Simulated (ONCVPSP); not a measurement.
# What one change does to a pseudopotential (Ra, ONCV)

Ra (Z = 88), optimised norm-conserving Vanderbilt (ONCV), made with ONCVPSP 4.0.1 (PBEsol, fully relativistic). Core [Xe] 4f14 5d10, reference 6s2 6p6 7s1 (charge +1). Waves: 6s+7s: rc 3.10 bohr, ncon 4, nbas 9, qcut 3.3 1/bohr, 2 projectors; 6p: rc 3.45 bohr, ncon 4, nbas 8, qcut 4.4 1/bohr, 2 projectors, debl 0.4 Ha; d scattering state at 0.14 Ha: rc 3.50 bohr, ncon 3, nbas 6, qcut 3 1/bohr, 2 projectors, debl 1.2 Ha. Local part: polynomial inside 2.25 bohr (lpopt 5, dvloc0 0 Ha). Core correction: polynomial model core, fcfact 0.35.

Open shells are filled in proportion to 2j + 1.

In the p channel the program set the typed energies aside and used -0.761, 0.250 Ha (j = l + 1/2; the other j can differ). In the d channel the program set the typed energies aside and used 0.050, 1.250 Ha (j = l + 1/2; the other j can differ).

Change: s: rc 4.36.

Cutoffs: the cutoffs (Ha) at which the residual kinetic energy of the hardest occupied pseudo-wave falls to 1 and 0.1 mHa per electron; they do not see the model core or the augmentation charge, which bear on the density cutoff. Errors are all-electron minus pseudo energies relative to the spin-unpolarised reference configuration.

Q: What does the change do?

A: The potential gets neither clearly harder nor softer (4.7 Ha and 5.8 Ha → 4.7 Ha and 5.8 Ha); the lowest positive-energy flag moves from s at 37.8 eV to none; of the 4 tests that both files solve, the error grows in 2 and shrinks in 0 by more than 15 % and 0.3 meV (median size 0.7 → 1.0 meV); neither file shows a bound ghost.

```csv
quantity,base,changed
"cutoff, loose",4.7 Ha,4.7 Ha
"cutoff, tight",5.8 Ha,5.8 Ha
loose cutoff by channel,"s 3.1 Ha, p 4.7 Ha","s 2.7 Ha, p 4.7 Ha"
bound ghosts,none,none
GHOST(+) flags under 300 eV,s at 37.8 eV,none
"error for 6s2 6p6 7s2, meV [ΔE -5.47 eV]",-0.6,-0.8
"error for 6s2 6p6 7s0, meV [ΔE 10.06 eV]",-2.3,-6.3
"error for 6s2 6p6 7s1.5, meV [ΔE -3.29 eV]",-0.2,-0.3
"error for 6s2 6p6 6d0.5 7s1.5, meV [ΔE -4.47 eV]",+0.8,+1.3
p3/2: phases at 3.51 bohr within 0.05 rad from the reference energy up to (Ha; the scan ends near 5),2.0,2.0
p1/2: phases at 3.51 bohr within 0.05 rad from the reference energy up to (Ha; the scan ends near 5),1.8,1.8
d5/2: phases at 3.55 bohr within 0.05 rad from the reference energy up to (Ha; the scan ends near 5),3.0,3.0
d3/2: phases at 3.55 bohr within 0.05 rad from the reference energy up to (Ha; the scan ends near 5),3.1,3.1
"rms error of d²Exc/dni dnj with the model core, mHa",1.55,1.95
```

Cost: of two timed runs behind this, the shorter took 9.4 s of wall time and the longer 10 s, on one thread (processor not recorded).
